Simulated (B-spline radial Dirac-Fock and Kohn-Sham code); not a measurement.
## Energy-loss ionisation edge O3 (5p3/2) of Cf

System: the Cf atom, [Rn] 5f10 7s2. These are calculated numbers from a B-spline atomic structure program; the model is the first Born approximation with generalised oscillator strengths from a Dirac-Hartree-Slater potential (longitudinal and transverse terms; continuum final states only, so no white lines or fine structure). The edge is taken at 245.0 eV (tabulated value).

Edge shape dσ/dE in barn per eV:

```
E − edge (eV)  60 kV, 20 mrad  100 kV, 100 mrad  200 kV, 5 mrad
            1            83.0               108            28.7
            3            80.1               105            27.3
            6            77.2               105            25.8
           10            74.5               108            24.4
           15            71.1               109            23.0
           20            67.3               107            21.7
           30            59.8              98.2            19.5
           40            52.9              89.7            17.4
           50            47.0              83.0            15.6
           65            40.0              76.6            13.5
           80            34.7              72.9            11.8
          100            29.2              68.5            10.0
          125            23.8              60.0            8.31
          150            19.7              50.0            6.96
          200            14.1              34.4            5.07
          250            10.7              25.3            3.81
          300            8.30              20.0            2.93
```

For the first setting the maximum lies 1 eV above the edge. The intensity 300 eV above the edge is 10 % of the maximum.
